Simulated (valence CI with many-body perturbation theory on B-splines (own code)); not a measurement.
**Level structure of Ds VI**

Calculated by relativistic CI+MBPT: five valence electrons over a frozen Dirac-Fock core [Rn] 5f14, radial functions for each j: 7 s, 7 p, 8 d, 6 f, 4 g, 1 h, with the one-electron correlation potential Σ1 (screened to all orders), the two-electron term Σ2, the three-electron term Σ3, Breit, model QED; selected single and double excitations, second order for the rest, scaled by the run's own slope (own B-spline code, finite nucleus).

No measured levels were compared; by estimate terms of the open shell hold to 2 to 4 % of their energy, and close levels can change places; different configurations can be misplaced against each other by 1,000 to 8,000 cm⁻¹. Core correlation moves these levels by up to 12000 cm⁻¹, and in measured spectra 5 to 20 % of such shifts remained as error; rates that hang on mixing are uncertain with them. Among the levels kept, up to 1000 cm⁻¹ of a level comes from second order outside the variational space, and about a tenth of that is noise between levels of different J, which matters for small intervals. Only levels of the ground parity were solved; by the run's estimate the other parity begins above the list, which can be wrong where configurations are misplaced.

Levels 1 to 45 of 49, with energies above the lowest level, (6d3/2^4 6d5/2) J=5/2. "Leading %" is the weight of the configuration and term that name the level; weights of strongly mixed levels are sums over their largest components and can fall short. In the jj column 3d3/2^4 stands for four electrons in 3d with j = 3/2.

| No. | Configuration | Term | J | E (eV) | Leading % | Second component | Leading jj |
| --- | --- | --- | --- | --- | --- | --- | --- |
| 1 | 6d5 | 6S | 5/2 | 0.000 | 31 | 30 % 6d5 4P | 6d3/2^4 6d5/2 (76 %) |
| 2 | 6d5 | 6S | 5/2 | 2.054 | 34 | 25 % 6d5 2F | 6d3/2^3 6d5/2^2 (68 %) |
| 3 | 6d4 7s | 4P | 1/2 | 2.839 | 33 | 22 % 6d4 7s 6D | 6d3/2^4 7s (61 %) |
| 4 | 6d5 | 4D | 3/2 | 3.225 | 41 | 32 % 6d5 4P | 6d3/2^3 6d5/2^2 (86 %) |
| 5 | 6d5 | 4G | 7/2 | 3.289 | 38 | 22 % 6d5 4D | 6d3/2^3 6d5/2^2 (94 %) |
| 6 | 6d5 | 4G | 11/2 | 3.677 | 46 | 35 % 6d5 2H | 6d3/2^3 6d5/2^2 (92 %) |
| 7 | 6d5 | 4D | 5/2 | 3.844 | 38 | 17 % 6d5 2D | 6d3/2^3 6d5/2^2 (74 %) |
| 8 | 6d5 | 4G | 9/2 | 3.921 | 44 | 20 % 6d5 2G | 6d3/2^3 6d5/2^2 (86 %) |
| 9 | 6d5 | 4P | 1/2 | 4.513 | 26 | 25 % 6d4 7s 6D | 6d3/2^3 6d5/2^2 (46 %) |
| 10 | 6d5 | 2F | 7/2 | 4.609 | 30 | 24 % 6d5 2G | 6d3/2^3 6d5/2^2 (81 %) |
| 11 | 6d5 | 2D | 5/2 | 5.194 | 33 | 20 % 6d5 4G | 6d3/2^2 6d5/2^3 (68 %) |
| 12 | 6d4 7s | 6D | 3/2 | 5.208 | 64 | 21 % 6d4 7s 4P | 6d3/2^3 6d5/2 7s (76 %) |
| 13 | 6d5 | 2D | 3/2 | 5.330 | 49 | 20 % 6d5 4F | 6d3/2^3 6d5/2^2 (56 %) |
| 14 | 6d5 | 4D | 7/2 | 5.835 | 42 | 25 % 6d5 4G | 6d3/2^2 6d5/2^3 (78 %) |
| 15 | 6d5 | 4D | 1/2 | 6.016 | 45 | 22 % 6d5 4P | 6d3/2^2 6d5/2^3 (70 %) |
| 16 | 6d5 | 4G | 9/2 | 6.049 | 36 | 26 % 6d5 2G | 6d3/2^2 6d5/2^3 (64 %) |
| 17 | 6d4 7s | 6D | 5/2 | 6.207 | 56 | 9 % 6d4 7s 4D | 6d3/2^3 6d5/2 7s (56 %) |
| 18 | 6d5 | 2I | 11/2 | 6.266 | 54 | 39 % 6d5 4G | 6d3/2^2 6d5/2^3 (92 %) |
| 19 | 6d5 | 4P | 3/2 | 6.549 | 42 | 35 % 6d5 4F | 6d3/2^2 6d5/2^3 (79 %) |
| 20 | 6d5 | 2F | 5/2 | 6.620 | 34 | 15 % 6d5 4D | 6d3/2^2 6d5/2^3 (70 %) |
| 21 | 6d4 7s | 6D | 7/2 | 6.820 | 34 | 13 % 6d5 2G | 6d3/2^3 6d5/2 7s (45 %) |
| 22 | 6d5 | 2I | 13/2 | 6.933 | 98 |  | 6d3/2^2 6d5/2^3 (98 %) |
| 23 | 6d4 7s | 2P | 1/2 | 7.100 | 28 | 18 % 6d4 7s 6D | 6d3/2^3 6d5/2 7s (45 %) |
| 24 | 6d4 7s | 4F | 9/2 | 7.169 | 23 | 22 % 6d4 7s 6D | 6d3/2^3 6d5/2 7s (38 %) |
| 25 | 6d5 | 2G | 7/2 | 7.228 | 21 | 17 % 6d5 2F | 6d3/2^2 6d5/2^3 (44 %) |
| 26 | 6d5 | 4F | 5/2 | 7.461 | 55 | 15 % 6d5 2D | 6d3/2^2 6d5/2^3 (78 %) |
| 27 | 6d5 | 4F | 9/2 | 7.620 | 40 | 38 % 6d5 2H | 6d3/2^2 6d5/2^3 (80 %) |
| 28 | 6d5 | 2D | 3/2 | 7.666 | 48 | 12 % 6d4 7s 4F | 6d3/2^3 6d5/2 7s (38 %) |
| 29 | 6d5 | 2G | 7/2 | 7.763 | 30 | 17 % 6d5 2F | 6d3/2^2 6d5/2^3 (57 %) |
| 30 | 6d5 | 2S | 1/2 | 8.334 | 36 | 18 % 6d5 2P | 6d3/2^2 6d5/2^3 (38 %) |
| 31 | 6d4 7s | 4H | 7/2 | 8.481 | 20 | 17 % 6d5 2F | 6d3/2^2 6d5/2^3 (35 %) |
| 32 | 6d5 | 2D | 3/2 | 8.557 | 36 | 11 % 6d4 7s 4F | 6d3/2^2 6d5/2^3 (34 %) |
| 33 | 6d4 7s | 4G | 5/2 | 8.600 | 41 | 17 % 6d4 7s 4F | 6d3/2^3 6d5/2 7s (70 %) |
| 34 | 6d5 | 4P | 5/2 | 8.905 | 29 | 16 % 6d5 2F | 6d3/2 6d5/2^4 (66 %) |
| 35 | 6d5 | 2G | 9/2 | 8.961 | 38 | 20 % 6d4 7s 6D | 6d3/2^2 6d5/2^3 (47 %) |
| 36 | 6d4 7s | 4H | 9/2 | 9.328 | 25 | 22 % 6d5 2G | 6d3/2^2 6d5/2^2 7s (42 %) |
| 37 | 6d5 | 2F | 5/2 | 9.479 | 18 | 15 % 6d4 7s 4P | 6d3/2^2 6d5/2^2 7s (39 %) |
| 38 | 6d5 | 2F | 7/2 | 9.525 | 31 | 13 % 6d5 4F | 6d3/2 6d5/2^4 (64 %) |
| 39 | 6d4 7s | 4P | 1/2 | 9.570 | 34 | 20 % 6d4 7s 6D | 6d3/2^2 6d5/2^2 7s (68 %) |
| 40 | 6d5 | 2D | 3/2 | 9.672 | 34 | 18 % 6d5 4D | 6d3/2 6d5/2^4 (51 %) |
| 41 | 6d4 7s | 4H | 11/2 | 9.878 | 44 | 25 % 6d4 7s 4G | 6d3/2^2 6d5/2^2 7s (74 %) |
| 42 | 6d4 7s | 4G | 7/2 | 9.933 | 17 | 14 % 6d4 7s 6D | 6d3/2^2 6d5/2^2 7s (34 %) |
| 43 | 6d4 7s | 4P | 3/2 | 10.141 | 26 | 12 % 6d4 7s 6D | 6d3/2^2 6d5/2^2 7s (57 %) |
| 44 | 6d5 | 2G | 9/2 | 10.255 | 29 | 22 % 6d4 7s 2G | 6d3/2 6d5/2^4 (53 %) |
| 45 | 6d5 | 2H | 11/2 | 10.361 | 37 | 24 % 6d4 7s 4H | 6d3/2 6d5/2^4 (61 %) |

Where two levels of one J and parity lie close, their mixing, g and order are uncertain.

The ionisation energy to 6d4 3P_0 of the next ion comes out as 66.015 eV (NIST: 65 ± 2 eV (theoretical)). All 49 levels together are meant to be complete up to 10.773 eV.

Run time: the calculation behind this needed 12 min (wall time) on one thread of Intel Xeon at 2.3 GHz. The host was shared, so the time is rough.
